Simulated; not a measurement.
A set of 12 reactions (group exchange), with CCSD(T)/CBS values in kJ/mol:

```json
{"reaction": "`[NH2][AlH][BH]F` + `CNC(C)C` → `CNBF` + `C[CH](C)[AlH][NH2]`", "ΔE": "-213.9"}
{"reaction": "`[F][Zr]([F])([F])[I]` + `C=CN(C)C` → `C[N](C)[Zr]([F])([F])[F]` + `C=CI`", "ΔE": "95.0"}
{"reaction": "`F[Si](F)(Cl)Cl` + `C[S][GeH2][Cl]` → `F[Si](F)(Cl)[S][GeH2][Cl]` + `CCl`", "ΔE": "48.5"}
{"reaction": "`N[SiH2][S][AlH2]` + `CC(=N)N` → `N=C(N)[SiH2]N` + `C[S][AlH2]`", "ΔE": "115.9"}
{"reaction": "`[SiH3][C](=S)[GeH3]` + `C#CC` → `CC#[C][GeH3]` + `[SiH3]C=S`", "ΔE": "-28.3"}
{"reaction": "`CC(S)BO` + `CCOCF` → `OBOCF` + `CCC(C)S`", "ΔE": "-163.9"}
{"reaction": "`C[SiH2]/C(Cl)=C\\F` + `[CH3][SnH3]` → `C[SiH2][SnH2][CH3]` + `F/C=C/Cl`", "ΔE": "-15.4"}
{"reaction": "`CC=N` + `Cl[CH2][GeH3]` → `[CH3][GeH2][CH2]Cl` + `C=N`", "ΔE": "-12.6"}
{"reaction": "`O=C([SiH3])C(F)F` + `[CH3][GeH]([NH2])[F]` → `[NH2][GeH]([F])[SiH3]` + `CC(=O)C(F)F`", "ΔE": "-18.7"}
{"reaction": "`FC(I)[SiH2]Cl` + CH₄ → `CC(F)I` + `[SiH3]Cl`", "ΔE": "15.7"}
{"reaction": "`[BH2][AlH][OH]` + `COCC#N` → `N#[C][AlH][OH]` + `BCOC`", "ΔE": "-121.3"}
{"reaction": "`[InH2][I]` + `OCCCO` → `O[CH2][InH][I]` + `CCO`", "ΔE": "-9.5"}
```

Program: an electronic-structure code. Geometries: PBE0-D4/def2-TZVP. ΔE: electronic, gas phase. CCSD(T)/CBS is the MP2 limit (def2-TZVPP, def2-QZVPP) plus CCSD(T) − MP2 in def2-TZVPP, frozen cores. This one scheme is used for every species. Double bonds are as drawn, so ΔE can hold a change between cis and trans. Functionals use def2-TZVPP. B3LYP here is the variant with VWN-RPA as its local correlation; programs differ in this. def2 core potentials past Kr. For Ge, I, In, Sn, Zr outer-core shells are correlated without core-valence functions, which leaves a few kJ/mol of doubt a bond. Scalar relativity is left out up to krypton. One conformer a species, not always the lowest.

(1) Give the mean, mean absolute and largest difference (level minus CCSD(T)/CBS, kJ/mol) for: PBE-D4, r2SCAN-D4, PBE0-D4, ωB97M-V, PBE, B3LYP, HF/def2-TZVPP, SCS-MP2/def2-TZVPP, CCSD/def2-TZVPP, CCSD(T)/def2-TZVPP, HF/def2-QZVPP, MP2/def2-QZVPP, HF/CBS(def2), CCSD/CBS(def2). (Best estimate.)

The largest T1 diagnostic in the set is 0.016, for `C[N](C)[Zr]([F])([F])[F]` (customary mark 0.02).

CCSD(T)/CBS is a level of theory with its own doubt, and the functionals carry their triple-zeta basis error, so these figures describe this set and don't rank the functionals.

Results:

(1) Computed: 
```json
{"level": "PBE-D4", "mean": "0.8", "mean absolute": "7.1", "largest": "13.5"}
{"level": "r2SCAN-D4", "mean": "1.1", "mean absolute": "4.5", "largest": "16.9"}
{"level": "PBE0-D4", "mean": "1.5", "mean absolute": "5.5", "largest": "16.6"}
{"level": "ωB97M-V", "mean": "1.2", "mean absolute": "4.1", "largest": "10.8"}
{"level": "PBE", "mean": "0.5", "mean absolute": "7.0", "largest": "14.9"}
{"level": "B3LYP", "mean": "-0.7", "mean absolute": "5.1", "largest": "8.2"}
{"level": "HF/def2-TZVPP", "mean": "3.0", "mean absolute": "10.8", "largest": "26.8"}
{"level": "SCS-MP2/def2-TZVPP", "mean": "-0.5", "mean absolute": "3.5", "largest": "7.3"}
{"level": "CCSD/def2-TZVPP", "mean": "0.5", "mean absolute": "2.9", "largest": "8.8"}
{"level": "CCSD(T)/def2-TZVPP", "mean": "0.4", "mean absolute": "2.1", "largest": "-4.9"}
{"level": "HF/def2-QZVPP", "mean": "3.1", "mean absolute": "11.0", "largest": "26.9"}
{"level": "MP2/def2-QZVPP", "mean": "-1.1", "mean absolute": "4.1", "largest": "-10.5"}
{"level": "HF/CBS(def2)", "mean": "3.1", "mean absolute": "11.0", "largest": "27.1"}
{"level": "CCSD/CBS(def2)", "mean": "0.0", "mean absolute": "1.4", "largest": "3.9"}
```

Wall-clock times of runs on species here (4 to 16 atoms): PBE-D4/def2-TZVPP single point (48 runs), 0.3 to 7 s each on 2 to 4 threads, plus one NVIDIA H100 GPU for 5 of the runs; r2SCAN-D4/def2-TZVPP single point (48 runs), 0.6 to 9.5 s each on 2 to 4 threads, plus one NVIDIA H100 GPU for 5 of the runs; wB97M-V/def2-TZVPP single point (48 runs), 0.9 to 20 s each on 2 to 4 threads, plus one NVIDIA H100 GPU for 5 of the runs; MP2/def2-QZVPP single point (40 runs), 3.7 to 42 s each on 2 to 4 threads, plus one NVIDIA H100 GPU for 5 of the runs; PBE0-D4/def2-TZVP relaxation (48 runs), 0.85 s to 3.4 min each on 2 to 4 threads, plus one NVIDIA H100 GPU for 6 of the runs; PBE0-D4/def2-TZVP vibrational analysis (38 runs), 1.7 s to 5.5 min each on 2 to 4 threads, plus one NVIDIA H100 GPU for 3 of the runs. They ran on various AMD EPYC, Arm Neoverse and Intel Xeon processors (where recorded). Some hosts and some GPUs were shared with other jobs. The program was a development build.
